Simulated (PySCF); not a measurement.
# Ionisation energy of At⁷⁴⁺ by level of theory

At⁷⁴⁺ [Ne] 3s1 [3s1/2^1, M_J = 1/2] → At⁷⁵⁺ [Ne], as a difference of total energies. Calculation: PySCF 2.14, in an even-tempered Gaussian basis (17 s from 28 bohr⁻², ratio 2.4; 14 p from 37 bohr⁻², ratio 2.4; 4 d from 120 bohr⁻², ratio 2.6; 4 f from 170 bohr⁻², ratio 2.6); the two-component X2C-1e Hamiltonian. Correlated levels: 1s2 frozen; the 46 highest virtual spinors dropped. "Screened" scales the spin-orbit matrix elements by Boettger's factors to mimic the two-electron term; Breit and QED terms are absent.

```json
{"method": "GHF (spin-free)", "ionisation energy (eV)": "10006.0"}
{"method": "GMP2 (spin-free)", "ionisation energy (eV)": "10006.8"}
{"method": "GHF (screened spin-orbit)", "ionisation energy (eV)": "10004.4"}
{"method": "GMP2 (screened spin-orbit)", "ionisation energy (eV)": "10005.2"}
```

Breit and QED terms and the two-electron picture change are absent.

For comparison: 9990 ± 90 eV (theoretical estimate listed by NIST; NIST Atomic Spectra Database, ionization energies).
